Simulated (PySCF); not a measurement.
**Dipole response of Po (polonium, neutral)**

[Xe] 4f14 5d10 6s2 6p4, high-spin 3P determinant. Calculation: PySCF 2.14, in aug-cc-pVQZ-PP with one added diffuse shell each of s, p, d, f, g type with ECP60MDF (8s8p6d4f3g, 117 functions); scalar relativity through the core potential. Coupled (time-dependent) response in atomic units; α is the mean over directions.

```tsv
method	mean α (bohr³)	α xx, yy, zz	C₆ (like pair)	S(−4)
UHF	44.83	41.53, 51.42, 41.53	546.2	478.6
PBE	49.37	45.38, 57.34, 45.38	607.6	654.4
```

S(−4) is the Cauchy moment in α(ω) = α(0) + S(−4) ω² + …

Reference α: 44 ± 4 bohr³ (recommended; Schwerdtfeger and Nagle, table of static dipole polarizabilities (2023 update)). Published C₆: 424.0 (Gould and Bucko (2016)).

Spin-orbit coupling is absent.

α(iu) at PBE:

```csv
u (hartree),α(iu) (bohr³)
0,49.37
0.0500,47.81
0.100,43.89
0.200,34.15
0.300,26.00
0.500,15.94
0.750,9.878
1.00,6.841
1.50,4.006
2.00,2.709
3.00,1.512
5.00,0.6662
```

A single London oscillator, α(iu) = α/(1 + u²/ω²), gives C₆ = (3/4) ω α². Matching the computed C₆ needs ω = 4 × 607.6 / (3 × 49.37²) = 0.332 hartree.

The components differ because the open shell of this determinant is not spherical; for a pure term their mean is the scalar polarisability.

Energies and moments cover only the electrons outside the core potential. Spin-orbit coupling is strong in this species (close to jj coupling), so the high-spin LS determinant is a model state, not a physical level.

Time and hardware: of two timed runs behind this, the shorter took 70 s of wall time and the longer 71 s, on one thread of Arm Neoverse N1. The hosts were shared with other jobs, which can slow a run. Work shared with other runs, such as the integrals, isn't counted.
